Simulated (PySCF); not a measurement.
## NMR parameters from quadrupole coupling constants

Species: Mo(NH3)(CO)5, C5H3MoNO5 (singlet state).
Geometry (PBE0-D3(BJ)/def2-SVP, Å), atoms numbered from 1 in this order:
```
atom  x, y, z in Å
Mo1    0.0020   -0.0025   -0.3137
N2    -0.0122   -0.0079    2.0122
H3    -0.7469   -0.6080    2.3850
H4    -0.1665    0.9196    2.4048
H5     0.8661   -0.3477    2.4018
C6     0.0104   -0.0114   -2.2886
O7     0.0156   -0.0177   -3.4398
C8     2.0433    0.0062   -0.3477
O9     3.1877    0.0121   -0.4123
C10   -2.0395   -0.0031   -0.3594
O11   -3.1832   -0.0023   -0.4317
C12   -0.0040    2.0381   -0.3668
O13   -0.0088    3.1817   -0.4424
C14    0.0035   -2.0446   -0.3451
O15   -0.0002   -3.1888   -0.4124
```

Computed at PBE0/pcSseg-1 (def2-TZVP on Mo) (PySCF, non-relativistic but for the core potentials past Kr):

```csv
atom,environment,nucleus,spin I,Q (b),CQ = χzz (MHz),η
N2,nitrogen bonded to Mo and 3 H,14N,1,0.02044,-3.079,0.002
O7,oxygen bonded to C,17O,5/2,-0.0256,0.646,0.003
O9,oxygen bonded to C,17O,5/2,-0.0256,1.532,0.135
O11,oxygen bonded to C,17O,5/2,-0.0256,1.537,0.155
```

Problem. Recover the principal values of the field gradient from CQ = 234.96 MHz × Q × Vzz, η = (Vxx − Vyy)/Vzz and a zero trace.

Solution. The tensor is traceless, so η fixes the two smaller values:

| atom | Vxx (au) | Vyy (au) | Vzz (au) | Vzz (10²¹ V/m²) |
| --- | --- | --- | --- | --- |
| N2 | 0.320 | 0.321 | -0.641 | -6.23 |
| O7 | 0.054 | 0.054 | -0.107 | -1.04 |
| O9 | 0.110 | 0.145 | -0.255 | -2.48 |
| O11 | 0.108 | 0.148 | -0.255 | -2.48 |

Problem. Give the quadrupolar product PQ = |CQ|√(1 + η²/3), the quadrupolar frequency νQ = 3|CQ|/[2I(2I − 1)] and the Larmor frequency ν0 = |g| × 7.62259 MHz/T × B at 16.45 T, with g(14N) = 0.40376, g(17O) = −0.75752.

Solution. 
| atom | PQ (MHz) | νQ (MHz) | ν0 (MHz) | νQ/ν0 |
| --- | --- | --- | --- | --- |
| N2 | 3.080 | 4.619 | 50.63 | 0.091 |
| O7 | 0.646 | 0.097 | 94.99 | 0.001 |
| O9 | 1.537 | 0.230 | 94.99 | 0.002 |
| O11 | 1.543 | 0.230 | 94.99 | 0.002 |

For N2: PQ = 3.079 × 1.0000, νQ = 3.079 × 1.5000, ν0 = 3.0777 MHz/T × 16.45 T.

Problem. Second-order quadrupolar shift of the central transition's centre of gravity (half-integer spins, νQ < ν0/10) at 16.45 and 18.8 T.

Solution. From −(3/40)(PQ/ν0)²[I(I + 1) − 3/4]/[I(2I − 1)]², which goes as 1/B² (ppm):

```csv
site,16.45 T,18.8 T
17O at O7,-0.277,-0.212
17O at O9,-1.57,-1.2
17O at O11,-1.58,-1.21
```

Problem. In the extreme-narrowing limit, with isotropic tumbling and one correlation time, the quadrupolar linewidth goes as PQ². What relative widths follow for the 17O sites?

Solution. O11 1, O9 0.99, O7 0.18, with O11 as 1.

Problem. Take a correlation time of 8 ps, isotropic tumbling and extreme narrowing. What quadrupolar relaxation rates and linewidths follow?

Solution. Rate = (3π²/10) PQ² τc (2I + 3)/[I²(2I − 1)], the same for T1 and T2; width = rate/π.

```csv
site,spin factor (2I + 3)/[I²(2I − 1)],1/T1 (s⁻¹),T1 (ms),linewidth (Hz)
14N at N2,5.000,1120,0.89,358
17O at O7,0.320,3.16,316,1.01
17O at O9,0.320,17.9,55.9,5.7
17O at O11,0.320,18,55.4,5.74
```

Isolated species at its PBE0-D3(BJ)/def2-SVP geometry, gas phase. Atoms past krypton carry effective core potentials; spin–orbit coupling is left out. A larger basis could move these couplings by a tenth or more.

Run time: the PBE0/pcSseg-1 Mo:def2-TZVP NMR shielding run behind this (15 atoms in its input) took 2.8 min of wall time on one thread of AMD EPYC, with a peak memory of 1.3 GiB. The host was shared, so the time is rough.
